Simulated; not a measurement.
Program: an electronic-structure code.

Input file:

```yaml
crystal:
  periodic: [false, false, false]
  atoms:
    - { symbol: Al, position_ang: [-0.368741, 0.943715, 2.038996] }
    - { symbol: C, position_ang: [-0.432656, 0.45636, 0.158131] }
    - { symbol: Si, position_ang: [1.182705, 0.596481, -0.917839] }
    - { symbol: Si, position_ang: [0.123028, -1.307858, -0.348442] }
    - { symbol: S, position_ang: [-1.122161, -2.448689, -1.70968] }
    - { symbol: H, position_ang: [-1.541007, 1.792079, 2.699897] }
    - { symbol: H, position_ang: [0.882333, 0.474387, 2.903689] }
    - { symbol: H, position_ang: [-1.343354, 0.831854, -0.334361] }
    - { symbol: H, position_ang: [0.961984, 1.155698, -2.283092] }
    - { symbol: H, position_ang: [2.39266, 1.168866, -0.258939] }
    - { symbol: H, position_ang: [0.51484, -2.239019, 0.745723] }
    - { symbol: H, position_ang: [-1.17273, -1.478974, -2.660086] }
basis:
  gaussian: { orbitals: cc-pVDZ }
hamiltonian:
  xc: b3lyp
  dispersion: d4
neb:
  order_check: false
  images: 0
  f_tol: 0.05
  max_iterations: 8
  initial_path: linear
  final_atoms:
    - { symbol: Al, position_ang: [0.05329795, 1.10371802, 2.00943976] }
    - { symbol: C, position_ang: [0.21564558, 0.1992679, 0.29932229] }
    - { symbol: Si, position_ang: [1.48789767, 0.73771911, -0.73839357] }
    - { symbol: Si, position_ang: [-0.94893147, -1.17484782, -0.1658102] }
    - { symbol: S, position_ang: [-0.67711921, -1.95964295, -2.19080426] }
    - { symbol: H, position_ang: [-1.10072109, 0.68165029, 3.01867207] }
    - { symbol: H, position_ang: [1.08467067, 2.25876478, 2.37367667] }
    - { symbol: H, position_ang: [-2.3681278, -0.72312255, -0.01243924] }
    - { symbol: H, position_ang: [1.78112688, 0.20770086, -2.09937815] }
    - { symbol: H, position_ang: [2.41056775, 1.83661216, -0.33408123] }
    - { symbol: H, position_ang: [-0.73644053, -2.38533791, 0.68708043] }
    - { symbol: H, position_ang: [-1.1249654, -0.83758189, -2.81328758] }
```

Launched with:

```bash
$ dft run input.yaml --threads 2 --pin off --max-ram 3072MiB --backend cpu --events-out ev --progress --plain --runs-dir out
```

Q: What happens when this is run?

A: The input was rejected before any iteration.

```
Error: invalid value for `neb.images`: must be ≥ 1; got 0
```

Cost: the B3LYP-D4/cc-pVDZ path search behind this (12 atoms in its input) lasted 0.04 s of wall time on 2 threads of Intel Xeon Platinum 8488C (Sapphire Rapids). The host was shared, so the time is rough. The program was a development build.
